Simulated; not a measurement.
Q: Bk3+, configuration [Rn] 5f8 (the NIST ground configuration). Calculated with a radial shooting solver on a logarithmic mesh with Libxc functionals: Dirac Kohn-Sham, LDA (Slater exchange, Perdew-Wang correlation), spin-unpolarised, spherical densities, point nucleus; open shells fill j = l - 1/2 first. Some entries of the table are withheld. Estimate them.

orbital  occ.  eigenvalue (hartree)  <r> (bohr)  r(max) (bohr)
1s1/2       2             -4848.799     0.01258       0.007339
2s1/2       2             -925.0533     0.05196        0.04466
2p1/2       2             -893.3512     0.04177        0.03137
2p3/2       4             -709.7033     0.05271        0.04099
3s1/2       2             -238.1532      0.1357         0.1265
3p1/2       2             -223.7814         (1)         0.1167
3p3/2       4             -180.8771         (2)         0.1357
3d3/2       4             -158.6672      0.1261         0.1038
3d5/2       6             -150.2433      0.1318         0.1088
4s1/2       2             -63.24371      0.2935         0.2807
4p1/2       2             -56.68290      0.2910         0.2762
4p3/2       4             -45.18967      0.3291         0.3126
4d3/2       4             -34.91820      0.3236         0.2994
4d5/2       6             -32.84813      0.3346         0.3096
4f5/2       6             -19.30525      0.3190         0.2596
4f7/2       8             -18.74191      0.3244         0.2640
5s1/2       2             -15.17128      0.6009         0.5746
5p1/2       2             -12.52050      0.6212         0.5881
5p3/2       4              -9.60910      0.7019         0.6616
5d3/2       4              -5.75735      0.7730         0.7049
5d5/2       6              -5.32419      0.8009         0.7284
6s1/2       2              -3.01940       1.316          1.207
6p1/2       2              -2.22844       1.458          1.308
6p3/2       4              -1.74810       1.694          1.510
5f5/2       6              -1.19010       1.152         0.8847
5f7/2       2              -1.13235       1.184         0.9026
6d3/2       0              -0.88318         (3)          1.976
7s1/2       0                   (4)       3.013          2.785
6d5/2       0              -0.84482         (5)          2.060

A: 
(1) 3p1/2 <r> (bohr): 0.1271
(2) 3p3/2 <r> (bohr): 0.1467
(3) 6d3/2 <r> (bohr): 2.315
(4) 7s1/2 eigenvalue (hartree): -0.86929
(5) 6d5/2 <r> (bohr): 2.406

Time and hardware: the run behind this took 0.22 s of wall time on one thread (processor not recorded).
